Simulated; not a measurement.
Reactions of C4H5NO (`C#CNC(C)=O`).

Calculated with an electronic-structure code (gas phase, PBE0-D4/def2-TZVP geometries, no zero-point term in ΔE). CCSD(T)/CBS adds triple-zeta CCSD(T) − MP2 to the extrapolated MP2 energy (def2 sets, frozen cores). This one scheme is used for every species. Functionals use def2-TZVPP. One conformer a species, not always the lowest.

```json
{"reaction": "`C#CNC(C)=O` + `CBO` → `CBOC(C)=O` + `C#CN`", "ωB97M-V (kcal/mol)": "4.7", "CCSD(T)/CBS(def2) (kcal/mol)": "5.5"}
{"reaction": "`C#CNC(C)=O` + `O[SiH2]F` → `CC(=O)O[SiH2]F` + `C#CN`", "ωB97M-V (kcal/mol)": "-0.1", "CCSD(T)/CBS(def2) (kcal/mol)": "1.2"}
{"reaction": "`C#CNC(C)=O` + CH₃OH → `C#COC` + `CC(N)=O`", "ωB97M-V (kcal/mol)": "2.4", "CCSD(T)/CBS(def2) (kcal/mol)": "4.0"}
{"reaction": "`C#CNC(C)=O` + `C[SiH2]SS` → `C#CSS[SiH2]C` + `CC(N)=O`", "ωB97M-V (kcal/mol)": "-7.3", "CCSD(T)/CBS(def2) (kcal/mol)": "-8.2"}
```

Largest T1 diagnostic: 0.015, for `C#CNC(C)=O`.

Wall times of runs on species here: PBE0-D4/def2-TZVP vibrational analysis (8 runs), 15 s to 4.9 min each. They ran on 2 to 4 threads of various Arm Neoverse and Intel Xeon processors (where recorded). Some shared hosts; development build.
